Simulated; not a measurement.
Geometry optimisation, DFT PBE-D3(BJ), scalar-relativistic, plane waves, PAW.

input.yaml

```yaml
crystal:
  lattice:
    - [6.64, 0.0, 0.0]
    - [-3.32, 5.750409, 0.0]
    - [0.0, 0.0, 15.15]
  atoms:
    - { symbol: W, position: [0.0, 0.0, 0.169967] }
    - { symbol: Se, position: [0.3333333, 0.1666667, 0.2739274] }
    - { symbol: Se, position: [0.3333333, 0.1666667, 0.0660066] }
    - { symbol: W, position: [0.0, 0.5, 0.169967] }
    - { symbol: Se, position: [0.3333333, 0.6666667, 0.2739274] }
    - { symbol: Se, position: [0.3333333, 0.6666667, 0.0660066] }
    - { symbol: W, position: [0.5, 0.0, 0.169967] }
    - { symbol: Se, position: [0.8333333, 0.1666667, 0.2739274] }
    - { symbol: Se, position: [0.8333333, 0.1666667, 0.0660066] }
    - { symbol: W, position: [0.5, 0.5, 0.169967] }
    - { symbol: Se, position: [0.8333333, 0.6666667, 0.2739274] }
    - { symbol: Se, position: [0.8333333, 0.6666667, 0.0660066] }
    - { symbol: S, position: [0.0717162, 0.1650943, 0.3841584], spin: 1.0 }
    - { symbol: H, position: [0.0408481, 0.2825401, 0.450165] }
magnetization:
  spin_polarized: true
basis:
  ecutwfc: 420.0
kpoints:
  mp_grid: { grid: [2, 2, 1] }
hamiltonian:
  xc: pbe
  dispersion: d3bj
scf:
  occupations: { method: gaussian, width: 0.02 }
  lower_state_search: "off"
relax:
  f_tol: 0.03
  max_steps: 60
  adjacent_minimum: "off"
output:
  write_density: true
  write_potential: true
  elf: true
  volumetric_format: npy
```

Launched with:

```bash
$ dft run input.yaml --threads 4 --pin off --max-ram 10240MiB --backend cpu --events-out ev --progress --plain --runs-dir out
```

Where does it end, and by what steps?

The run converged. Limits of this set-up: coarse k mesh, slab without dipole correction. After 9 steps the energy has fallen by 2.147 eV; H14 moved furthest, 1.18 Å. Parted: Se2–S13.

```
step  energy less start (eV)  largest force component (eV/Å)  accepted
   0                  0.0000                           3.182       yes
   1                 -1.2697                           1.857       yes
   2                 -1.7432                           1.199       yes
   3                 -1.9691                           0.715       yes
   4                 -2.0682                           0.507       yes
   5                 -2.1141                           0.250       yes
   6                 -2.1404                           0.077       yes
   7                 -2.1471                           0.045       yes
   8                 -2.1464                           0.080        no
   9                 -2.1475                           0.013       yes
```

```xyz
14
Lattice="6.6400 0.0000 0.0000 -3.3200 5.7504 0.0000 0.0000 0.0000 15.1500" Properties=species:S:1:pos:R:3
W 0.150 -0.024 2.503
Se 1.810 0.933 4.168
Se 1.799 0.938 0.824
W -1.512 2.863 2.497
Se 0.143 3.813 4.174
Se 0.146 3.805 0.818
W 3.454 -0.033 2.485
Se 5.128 0.940 4.139
Se 5.126 0.937 0.833
W 1.801 2.854 2.502
Se 3.462 3.810 4.175
Se 3.461 3.812 0.830
S -0.622 1.163 6.658
H -1.845 1.681 6.933
```

Whether the end is a true minimum wasn't checked by a vibrational analysis.

Time of the run: 2.1 min on 4 threads of Arm Neoverse V1 (shared host), peak memory 1.7 GiB.
